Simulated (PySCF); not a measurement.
Be(Me)2 (C2H6Be), SMILES [CH3][Be][CH3]. Heavy atoms are numbered as in [Be:1]([CH3:2])[CH3:6]. Hydrogens are named by the atom that carries them.

The structure is a stationary point at r2SCAN-D4/def2-TZVP. The isomer is the one that the SMILES or the coordinates give; other isomers of the formula were not compared.

Level of theory: ωB97X/def2-TZVPD (PySCF).

Mulliken values depend strongly on the basis, most of all with diffuse functions as here. ESP charges are fitted to the potential on shells at 1.4 to 2.0 van der Waals radii. Atomic charges (e), one atom of each kind:

```csv
atom,Mulliken,ESP fit,IAO,meta-Löwdin
Be1,0.46,0.77,(withheld),1.24
C2 (CH3),-0.57,-0.94,(withheld),-0.96
H on C2,0.11,0.19,(withheld),0.12
```

### Question
Fill in the missing entries. (An estimate is asked for; the answer gives what the named calculation found.)

### Answer

- Be1, IAO: 1.38
- C2 (CH3), IAO: -1.12
- H on C2, IAO: 0.14
